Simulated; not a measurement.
Sn IV, configuration [Ar] 3d10 4s2 4p5 4d10 5s1 5p1 (not the ground configuration).

All-electron calculation, Dirac Kohn-Sham, PBE, spin-unpolarised, spherical densities, finite nucleus; open shells fill j = l - 1/2 first; Fermi nuclear charge, rms radius 4.6519 fm. Program: a radial shooting solver on a logarithmic mesh with Libxc functionals.

Energy parts (eV):
| part | energy |
|---|---|
| total | -167990.602 |
| kinetic | 176888.586 |
| electron-nucleus | -406002.554 |
| Hartree | 65581.656 |
| exchange-correlation | -4458.290 |

Orbitals (lengths in bohr, moments of r in powers of bohr; r(max) is where P^2 peaks; r(90%) holds 90 % of the orbital's charge):
orbital  occ.  eigenvalue (eV)      <r^4>   r(max)  r(90%)
1s1/2       2        -29035.58  3.406e-06  0.01877  0.0522
2s1/2       2        -4416.529  0.0005912   0.1062   0.194
2p1/2       2        -4128.346  0.0003811  0.08179   0.173
2p3/2       4        -3897.659  0.0004479  0.08631   0.181
3s1/2       2        -884.7911    0.02643   0.3077   0.499
3p1/2       2        -767.6674    0.02564   0.2941   0.496
3p3/2       4        -725.5252    0.02910   0.3043   0.512
3d3/2       4        -518.4760    0.02485   0.2493   0.493
3d5/2       6        -509.7756    0.02586   0.2523   0.498
4s1/2       2        -172.0948     0.8266   0.7438    1.17
4p1/2       2        -132.8531      1.073   0.7688    1.26
4p3/2       3        -125.0969      1.222   0.7928    1.30
4d3/2       4         -62.9924      2.798   0.8688    1.60
4d5/2       6         -61.8591      2.928   0.8776    1.61
5s1/2       1         -38.9027      32.27    1.843    2.94
5p1/2       1         -29.7617      55.71    2.078    3.38
5p3/2       0         -28.7830      62.16    2.143    3.48

The highest occupied level is 5p1/2 at -29.762 eV. The density falls to 0.001 e/bohr^3 at r = 3.65 bohr. The electron density at the nucleus is 1.911e+05 e/bohr^3.

The calculation behind this took 0.16 s of wall time on one thread (processor not recorded).
